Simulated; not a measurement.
Born–Oppenheimer molecular dynamics of F₂GeH₂O (6 atoms, charge 0, multiplicity 1). It starts at the highest image of a converged band. Of that band: Neighbouring images differ by up to 3.3 eV, so the band resolves the path poorly. A vibrational analysis at the climbing image gives one clearly imaginary mode, 1951i cm⁻¹: a first-order saddle point.

These are results of RHF/def2-SVP, not measurements.

| Property | Result |
| --- | --- |
| ensemble | NVE (velocity Verlet) |
| time step | 0.5 fs |
| steps asked | 200 |
| starting velocities drawn for | 300 K |
| seed | 5300 |

First frame:

```xyz
6
Properties=species:S:1:pos:R:3
Ge -0.181 0.058 0.353
H 0.866 -0.079 1.596
O 1.699 -0.090 0.486
H 2.236 -0.809 0.163
F -0.529 1.298 -0.772
F -0.630 -1.330 -0.550
```

**Question.** What does the run give?

**Answer.** All steps were run.

```
steps done                                               : 200
time covered                                             : 100 fs
mean temperature over the second half                    : 3951 K
spread of the potential energy over the second half      : 55.5 meV per atom
mean potential energy of the second half above the start : -315.6 meV per atom
```

The conserved energy stayed within 4.9 meV per atom of its start (net change 0.62 meV per atom), so there is no drift, though single steps change it by up to 30 meV in the whole system, a sign of fast motions only just resolved. The kinetic energy rose, since the run started high on the potential surface and went downhill. It ends in pieces (F2Ge + H2O), so much of that is their flight and rotation, not heat. A run of 0.1 ps of so small a system gives no equilibrium averages. The orbitals stay closed-shell, which can raise the energy where a bond breaks towards radicals; this wasn't checked here.

**Question.** What happens to the structure?

**Answer.** Between its relaxed ends the band would form H2–O3 and break Ge1–H2. These pairs go: H2–O3 1.39 → 1.12 Å, Ge1–H2 1.63 → 5.28 Å. In the last frame they stand as after the step (other bonds may differ from the relaxed reactants and products). Also parted: Ge1–O3 1.89 → 5.45 Å. It ends as F2Ge + H2O. Pairs count as bonded within 1.25 times the sum of covalent radii (0.12 Å more for H–H). This is one draw of velocities; another would differ in detail.

**Question.** How do temperature and energy run in time?

**Answer.** 
```tsv
time (fs)	T (K)	potential energy less start (eV)	conserved less start (meV/atom)
0	300	0.000	0.00
5	957	-0.337	0.42
10	3700	-1.776	-3.02
15	3264	-1.533	-0.02
20	4850	-2.366	-2.14
25	5240	-2.574	-3.24
30	3437	-1.620	0.37
35	4137	-1.981	0.52
40	3253	-1.522	0.76
45	4869	-2.388	-4.23
50	4028	-1.931	-0.59
55	4396	-2.124	-1.05
60	4227	-2.057	-4.39
65	3230	-1.511	0.61
70	3252	-1.519	1.23
75	3689	-1.751	0.21
80	4542	-2.209	-2.67
85	5072	-2.491	-4.06
90	3364	-1.581	0.48
95	3520	-1.644	3.42
100	3221	-1.507	0.62
```

Run time: 4.7 min on 1 thread of Arm Neoverse V1, with other jobs on the host, peak memory 0.18 GiB.
